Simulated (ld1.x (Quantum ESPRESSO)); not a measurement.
**Building the ultrasoft potential for praseodymium (PBEsol, fully relativistic).**

Pr (Z = 59), ultrasoft, made with ld1.x (Quantum ESPRESSO) 7.5 (PBEsol, fully relativistic). Core [Kr] 4d10 4f2, reference 5s2 5p6 5d2 6s1 6p0. Waves: 5s (bound): rcut 2.30, rcutus 2.85 bohr; 6s (bound): rcut 2.30, rcutus 2.85 bohr; 5p (bound): rcut 2.75, rcutus 3.00 bohr; 6p (bound, empty): rcut 2.75, rcutus 3.00 bohr; 5d (bound): rcut 2.70, rcutus 3.55 bohr; 5d channel at 0.7 Ry: rcut 2.70, rcutus 3.55 bohr. Local part: all-electron potential smoothed inside 2.20 bohr (lloc = -1). Core correction: Bessel-smoothed model core inside 1.85 bohr. Augmentation charge: PSQ, radius 2.55 bohr.

Open shells are filled in proportion to 2j + 1 (rel_dist='average').

All-electron outer shells of the reference configuration (PBEsol, scalar-relativistic, ld1.x):

```csv
shell,level (eV),outermost node (bohr),outermost maximum (bohr)
4d,-115.18,0.30,0.64
5s,-40.61,0.73,1.33
5p,-22.50,0.79,1.51
4f,-4.68,–,0.68
6s,-3.29,1.78,3.75
5d,-2.07,0.90,2.17
6p,-1.04,2.13,5.07
```

(1) Does this generation succeed?

Results:

(1) No. ld1.x (Quantum ESPRESSO) 7.5 stopped with "chargeps: negative rho": the spherical valence density built from the smooth waves and the augmentation charge turned negative at some radius.

Timing: the run behind this lasted 0.4 s of wall time on one thread (processor not recorded).
